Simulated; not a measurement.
Series: 14-atom H-ended SiGe nanodots. Gas-phase values, no solvent. Each species was relaxed from one start; no search for lower structures was made at this level. All members: neutral, multiplicity 1. Level: PBE-D3(BJ)/def2-SVP.  The sites of the replaced atoms aren't shown; other arrangements give other values. Orbital energies are measured against the vacuum level.

```
species                                                      k (number of Ge atoms)  HOMO (eV)
-----------------------------------------------------------  ----------------------  ---------
Si14H20 nanodot                                                                   0      -6.34
Si12Ge2H20 nanodot, form with Ge on one chosen set of sites                       2      -6.29
Si10Ge4H20 nanodot, form with Ge on one chosen set of sites                       4      -6.27
Si6Ge8H20 nanodot, form with Ge on one chosen set of sites                        8      -6.19
Si2Ge12H20 nanodot, form with Ge on one chosen set of sites                      12   withheld
Ge14H20 nanodot                                                                  14      -6.09
```

Question: Fit HOMO = a + b·x to the 5 complete rows by least squares, with x = k, the number of Ge atoms. Give a, b and the rms residual, and predict the withheld value.

Answer: Means of the 5 rows: x̄ = 5.6, ȳ = -6.236 eV. Σ(x − x̄)² = 123.2 and Σ(x − x̄)(y − ȳ) = 2.168, so b = 0.018 and a = ȳ − b·x̄ = -6.337 eV. The rms residual is 0.006 eV. At x = 12 the line gives -6.12 eV. The run for Si2Ge12H20 nanodot, form with Ge on one chosen set of sites gave -6.11 eV, so the line is off by 0.01 eV, within twice the rms residual.

Codes: unnamed code.
